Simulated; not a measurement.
Reactions of CH4ClInO (`C[O][InH][Cl]`).

Computed with an electronic-structure code on PBE0-D4/def2-TZVP structures; ΔE is electronic, products minus reactants. CCSD(T)/CBS adds triple-zeta CCSD(T) − MP2 to the extrapolated MP2 energy (def2 sets, frozen cores). This one scheme is used for every species, atoms too. DFT in def2-TZVPP. B3LYP here is the variant with VWN-RPA as its local correlation; programs differ in this. No spin–orbit coupling; open shells (•) take unrestricted orbitals. Spin–orbit coupling would lower the free atoms: a little for C, Cl, O; strongly for In. def2 core potentials past Kr. For I, In, Sn outer-core shells are correlated without core-valence functions, so the limit isn't a true one: a few kJ/mol of doubt a bond, and 10 to 20 or more in all where bonds break to atoms. One conformer a species, not always the lowest.

```tsv
reaction	CCSD(T)/CBS(def2) (kJ/mol)
`C[O][InH][Cl]` → Cl• + `C[O][InH]`•	?
`C[O][InH][Cl]` + `C=C[CH2][AlH][Cl]` → `C=C[CH2][InH][Cl]` + `C[O][AlH][Cl]`	-96
`C[O][InH][Cl]` + CH₄ → `C[O][InH][CH3]` + HCl	?
`C[O][InH][Cl]` + `C=C=C(C)I` → `[Cl][InH][I]` + `C=C=C(C)OC`	-79
`C[O][InH][Cl]` → `[CH2]` (triplet) + `[OH][InH][Cl]`	374
`C[O][InH][Cl]` → C• + Cl• + 4 H• + In• + O•	?
`C[O][InH][Cl]` + `C#N` → `C[O][InH][C]#N` + HCl	81
`C[O][InH][Cl]` + `CNN` → `CN(C)N` + `[OH][InH][Cl]`	-51
`C[O][InH][Cl]` + `[CH3][SnH2][SiH2]N` → `[CH3][SnH2][SiH2][InH][Cl]` + `CON`	231
`C[O][InH][Cl]` + `[CH3][InH][C]#N` → `[CH3][InH][Cl]` + `C[O][InH][C]#N`	-1
```

Q: Fill in the missing values. (An estimate is asked.)

A: the program gave: `C[O][InH][Cl]` → Cl• + `C[O][InH]`•: +417.8 kJ/mol; `C[O][InH][Cl]` + CH₄ → `C[O][InH][CH3]` + HCl: +146.4 kJ/mol; `C[O][InH][Cl]` → C• + Cl• + 4 H• + In• + O•: +2550.9 kJ/mol.

Largest T1 diagnostic: 0.020, for `C[O][InH]`•.

Wall-clock times of runs on species here (2 to 14 atoms): PBE0-D4/def2-TZVPP single point (22 runs), 0.2 to 4.5 s each on 2 to 4 threads, plus one NVIDIA H100 GPU for one of the runs; PBE0-D4/def2-TZVP vibrational analysis (18 runs), 1.5 s to 4 min each on 2 to 4 threads, plus one NVIDIA H100 GPU for one of the runs. They ran on various AMD EPYC, Arm Neoverse and Intel Xeon processors (where recorded). Some hosts and some GPUs were shared with other jobs. The program was a development build.
